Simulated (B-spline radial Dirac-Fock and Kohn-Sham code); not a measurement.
## Auger decay of the N1 hole in Th

System: the free thorium atom in the configuration 1s2 2s2 2p6 3s2 3p6 3d10 4s2 4p6 4d10 4f14 5s2 5p6 5d10 5f2 6s2 6p6 6d2 (an excited configuration).

Input file task.json (cfg lists n, l and occupation; rrms is the nuclear radius in fm):

```json
{"items": [{
  "Z": 90,
  "q": 0,
  "cfg": [[1, 0, 2], [2, 0, 2], [2, 1, 6], [3, 0, 2], [3, 1, 6], [3, 2, 10], [4, 0, 2], [4, 1, 6], [4, 2, 10], [4, 3, 14], [5, 0, 2], [5, 1, 6], [5, 2, 10], [5, 3, 2], [6, 0, 2], [6, 1, 6], [6, 2, 2]],
  "A": 232,
  "rrms": 5.7848,
  "do": ["binding", "quiet", "decay"],
  "holes": ["K", "L1", "L2", "L3", "M1", "M2", "M3", "M4", "M5", "N1", "N2", "N3", "N4", "N5", "N6", "N7"]
}]}
```

Run with: `python xray_run.py task.json out`

Level of theory: one-electron (LDA, Dirac) transition rates at Dirac-Fock energies; a radial atomic solver. Kinetic energies are configuration averages from the vacuum level; the two-hole energies are estimated from single-hole states.

| transition | kinetic energy (eV) | width (meV) | share (%) |
| --- | --- | --- | --- |
| N1-N3N7 | 0.99 | 298 | 2.1 |
| N1-N3O1 | 49.28 | 827 | 5.9 |
| N1-N2O4 | 52.05 | 1270 | 9.0 |
| N1-N2O5 | 58.92 | 1970 | 14.0 |
| N1-N3O2 | 112.1 | 996 | 7.0 |
| N1-N3O3 | 160.2 | 931 | 6.6 |
| N1-N3O4 | 255.6 | 806 | 5.7 |
| N1-N3O5 | 262.9 | 1010 | 7.1 |
| N1-N4O1 | 303.8 | 322 | 2.3 |
| N1-N5O1 | 341.6 | 449 | 3.2 |
| N1-N6N7 | 627.9 | 318 | 2.3 |
| N1-N7N7 | 638.2 | 276 | 2.0 |
| N1-N6O1 | 677.9 | 377 | 2.7 |
| N1-N7O1 | 687.1 | 489 | 3.5 |
| N1-N6O3 | 788.6 | 232 | 1.6 |
| N1-N7O3 | 797.9 | 240 | 1.7 |

Coster-Kronig rates are the weakest part of this model and often come out 1.5 to 2.5 times too large. The listed channels hold 76 % of the non-radiative rate. Summed by principal shells, of 14.1 eV in all: NNO 77.7 %, NNN 10.1 %, NNP 9.4 %, NOO 2.3 %, NOP 0.5 %.

Values without a named source are computed, but for edge energies of neutral atoms, which are taken from tables.
